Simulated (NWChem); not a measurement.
|  | SMILES | formula | geometry optimised at |
|---|---|---|---|
| A | [OH][GaH][CH]=C | C2H5GaO | PBE0/def2-SVP |
| B | [Cl][Ag]<-[NH3] | AgNH3Cl | PBE0/def2-SVP |
| C | [GeH3][Se]I | GeH3SeI | PBE0/def2-SVP |
| D | [NH2][Sn]([OH])([OH])[OH] | SnNH5O3 | PBE0/def2-SVP |

**Question.** Rank by dipole moment, lowest first, as NWChem gives it at B3LYP/def2-SVP; def2 core potentials past Kr. Flexible species stand in one conformer each, which need not be the lowest.

**Answer.** D (0.78 D), C (1.48 D), A (2.22 D), B (9.15 D)
